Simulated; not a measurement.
# Four-centre ligand exchange

Start structure (CH7ClOSi, singlet), relaxed at PBE0-D4/def2-TZVP:

Si1  (-0.573, -0.470, -1.529)
H2  (0.586, 0.145, -2.207)
H3  (-0.202, -1.568, -0.610)
H4  (-1.509, 0.501, -0.927)
Cl5  (-1.654, -1.395, -3.048)
H6  (1.704, 0.494, 0.284)
O7  (0.774, 0.724, 0.352)
C8  (0.324, 0.442, 1.664)
H9  (0.869, 1.028, 2.410)
H10  (-0.729, 0.722, 1.704)
H11  (0.410, -0.623, 1.906)
(Å)

The step: SiH₃Cl ([SiH3][Cl]) + CH₄O ([CH3][OH]) → CH₅ClOSi ([CH3][O][SiH2][Cl]) + H₂; bonds formed: Si1–O7, H2–H6; bonds broken: Si1–H2, H6–O7. Computed with an electronic-structure code (basis: def2-TZVPP and def2-QZVPP); correlated methods freeze the cores. Extrapolation: Hartree–Fock as exp(−7.88 √X), correlation as X^−2.97. Energies below are by CCSD(T) at an estimated basis limit (MP2 extrapolated from triple and quadruple zeta, plus CCSD(T) − MP2 in triple zeta).

Question: What are the electronic barrier and the energy of the step, from the start structure to the end structure? (Judge from chemistry; the value comes from the calculation.)

Answer: Computed: Barrier 158.9 kJ/mol; step energy -61.8 kJ/mol (downhill); reverse barrier, their difference, 220.7 kJ/mol. Barrier and step energy count from the start structure, the reverse barrier from the end structure.

The saddle point: One imaginary mode of 1297i cm⁻¹.
```csv
pair,start (Å),saddle (Å),end (Å)
Si1–O7,2.60,1.82,1.63
H2–H6,2.75,1.10,0.75
Si1–H2,1.48,1.72,4.64
H6–O7,0.96,1.15,2.57
```

Zero-point energy (harmonic, PBE0-D4): ZPE is 209.5 kJ/mol at the start and 198.8 kJ/mol at the saddle, so the barrier goes from 158.9 to 148.2 kJ/mol.

T1 diagnostic: at most 0.012.

Labels in which every atom is bracketed show which atoms are joined, not bond orders.

For scale, one of the runs: CCSD(T)/def2-TZVPP, 244 basis functions, launched by `dft run in.yaml --threads 4 --pin off --events-out ev --progress --plain --max-ram 9574MiB`. The run took 110 s on 4 CPU threads of an Arm Neoverse V1 (shared host), with 4.7 GiB of host memory at its peak.
